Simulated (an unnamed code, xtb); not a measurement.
# Two structures of C3H2Li2

Structure a is a singlet given by its coordinates and structure b is a singlet given by its coordinates. Both are isolated molecules in the gas phase, relaxed with B3LYP-D3(BJ)/def2-SVP.

a (Å):

```yaml
atoms:
  - { symbol: C, position_ang: [-1.2223, 2.5508, -2.0113] }
  - { symbol: C, position_ang: [-0.3382, 1.5648, -1.8937] }
  - { symbol: C, position_ang: [0.2802, 0.5565, -1.2869] }
  - { symbol: Li, position_ang: [-0.2630, 2.8021, -0.3493] }
  - { symbol: Li, position_ang: [-1.6254, 0.2275, -1.2039] }
  - { symbol: H, position_ang: [-1.7522, 2.7684, -2.9456] }
  - { symbol: H, position_ang: [1.3595, 0.3843, -1.3659] }
```

Close contacts (Å): C1–C2 1.33, C1–Li4 1.94, C1–Li5 2.49, C2–C3 1.33, C2–Li4 1.98, C2–Li5 1.98, C3–Li4 2.49, C3–Li5 1.94, Li4–Li5 3.04, C1–H6 1.10, C3–H7 1.10.

b (Å):

```xyz
7

C    -1.9111    1.0360    0.9365
C    -1.4096    0.0481    0.3039
C    -1.0068   -1.2728    0.0308
Li   -1.9792   -0.7980    1.8998
Li   -1.4564    2.1319   -0.5239
H    -1.5615   -1.8320   -0.7360
H     0.0703   -1.4922    0.0265
```

Close contacts (Å): C1–C2 1.28, C1–Li4 2.07, C1–Li5 1.88, C2–C3 1.41, C2–Li4 1.89, C2–Li5 2.24, C3–Li4 2.16, C3–H6 1.10, C3–H7 1.10.

Task: Estimate which is lower in electronic energy at CCSD(T)/def2-TZVPP, and by roughly how much.

Result: The CCSD(T)/def2-TZVPP calculation puts structure b lower, by 0.357 eV.

The same difference at several levels:

```
                level               geometry  E(b) − E(a) (eV)  departure from the last row (eV)  job, with rough time for the two
B3LYP-D3(BJ)/def2-SVP  B3LYP-D3(BJ)/def2-SVP              −0.272                            +0.085                optimisation, 37 s
        HF/def2-TZVPP  B3LYP-D3(BJ)/def2-SVP              −0.468                            −0.110           part of the CCSD(T) run
       MP2/def2-TZVPP  B3LYP-D3(BJ)/def2-SVP              −0.391                            −0.034           part of the CCSD(T) run
   CCSD(T)/def2-TZVPP  B3LYP-D3(BJ)/def2-SVP              −0.357                                                  single point, 49 s
```

None of the levels shown reverses the order. The largest departure from CCSD(T)/def2-TZVPP is that of HF/def2-TZVPP, 0.110 eV. Levels run at GFN2-xTB geometries aren't shown.

With harmonic frequencies from B3LYP-D3(BJ)/def2-SVP (ideal gas, rigid rotor, one conformer each, 200 K, 1 atm): the zero-point term adds +0.013 eV; ΔH is −0.339 and ΔG −0.368 eV.

The correlated steps freeze 3 core orbitals; the last core shell of Li is correlated, in a basis made for valence electrons. Mirror images aren't counted in ΔG. Programs: unnamed code; the last row on 1 thread of Intel(R) Xeon(R) 6975P-C (Granite Rapids) on a shared host.

Hardware: 12 timed runs behind this (inputs of 7 atoms), on one thread of Intel Xeon 6975P-C (Granite Rapids). The machines were shared with other jobs. The unnamed code was a development build.
